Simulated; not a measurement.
# One molecule, several partners

Cl⁻ beside different partners, each pair relaxed from a docking trial to one local arrangement, named by its closest contact against the van der Waals radii; a more strongly bound one may exist. Pairs that react, share a proton or have a doubtful reference are left out. Counterpoise interaction energies from the frozen fragments; negative means bound. Gas-phase electronic energies, without zero-point energy, by CCSD(T) at an estimated basis limit (MP2 extrapolated from triple and quadruple zeta, plus CCSD(T) − MP2 in triple zeta); the program, def2-TZVPPD and QZVPPD, frozen cores, on PBE0-D4/def2-TZVP (TZVPD for anions) structures. Extrapolation: Hartree–Fock as exp(−7.88 √X), correlation as X^−2.97.

```json
{"partner": "C₂H₆ (SMILES CC)", "closest contact, atom of Cl⁻ first (Å)": "Cl···H 2.62", "interaction energy (kcal/mol)": "-4.02"}
{"partner": "C₂H₃N (SMILES CC#N)", "closest contact, atom of Cl⁻ first (Å)": "Cl···H 2.26", "interaction energy (kcal/mol)": "?"}
{"partner": "CH₆Si (SMILES C[SiH3])", "closest contact, atom of Cl⁻ first (Å)": "Cl···Si 3.04", "interaction energy (kcal/mol)": "-11.91"}
{"partner": "C₂H₄ (SMILES C=C)", "closest contact, atom of Cl⁻ first (Å)": "Cl···H 2.47", "interaction energy (kcal/mol)": "-5.24"}
{"partner": "C₅H₁₂ (SMILES CC(C)(C)C)", "closest contact, atom of Cl⁻ first (Å)": "Cl···H 2.75", "interaction energy (kcal/mol)": "-8.32"}
{"partner": "H₂", "closest contact, atom of Cl⁻ first (Å)": "Cl···H 2.58", "interaction energy (kcal/mol)": "-2.44"}
```

Q: What is the interaction energy with C₂H₃N (SMILES CC#N)? (An estimate is asked for; the value comes from the calculation.)

A: The calculation gives: -14.41 kcal/mol. It counts from the two fragments frozen as in the pair.

Q: Which of these pairs would not bind at these structures without electron correlation? (Judge from chemistry; the calculation decides.)

A: The calculation gives: None: Hartree–Fock already binds all of them.

T1 diagnostic: at most 0.013.

For scale, one of the runs: CCSD(T)/def2-TZVPPD, 440 basis functions, launched by `dft run in.yaml --threads 2 --pin off --events-out ev --progress --plain --max-ram 22528MiB --backend cuda --devices 0, --max-vram 18GiB`. The run took 21 s on 2 CPU threads of an AMD EPYC 7R13 and a share of one NVIDIA H100 (shared host), with 2.3 GiB of host memory at its peak.
